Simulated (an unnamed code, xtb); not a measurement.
One start, two levels: Al2(mu-F)2F4 (intended: bonds 8 Al–F), every atom displaced at random, sigma 0.30 A.

```xyz
8

Al     0.3265     0.9042    -1.1575
Al     0.2748    -0.8451     0.9674
F     -0.7546    -0.1221     0.3248
F     -0.3355     2.3158    -0.0149
F     -0.2758     0.8711    -2.6396
F      0.8440     0.0541    -0.4224
F     -0.0670    -0.6976     2.7896
F     -0.0125    -2.4803     0.1526
```
Charge 0, spin multiplicity 1.

With GFN2-xTB as run in xtb 6.7.1 the first stationary point (minimum) lies 13.30 eV below the start; the intended bonds are there; point group D2h.

Q: What does PBE0/def2-TZVP, restricted as run in the unnamed code give from the same start?

A: The same connectivity: the first stationary point (minimum) lies 13.95 eV below the start; the intended bonds are there; point group D2h.
Distances (Å): Al1–F3 1.799, Al1–F4 1.628, Al1–F5 1.628, Al1–F6 1.799, Al2–F3 1.799, Al2–F6 1.799, Al2–F7 1.628, Al2–F8 1.628; angles (°): F3–Al1–F4 111.0, F3–Al1–F5 111.0, F3–Al1–F6 80.9, F4–Al1–F5 123.8, F4–Al1–F6 111.0, F5–Al1–F6 111.0, F3–Al2–F6 80.9, F3–Al2–F7 111.0, F3–Al2–F8 111.0, F6–Al2–F7 111.0, F6–Al2–F8 111.0, F7–Al2–F8 123.8, Al1–F3–Al2 99.1, Al1–F6–Al2 99.1.  Bonds are judged by distance (1.2 times the sum of covalent radii, 1.32 for bridging hydrogen, 1.5 where pieces are held stiffly; atoms across a flat four-ring of two O, N, S or halogen bridges, and doubly bridged s-block atoms, are not joined).
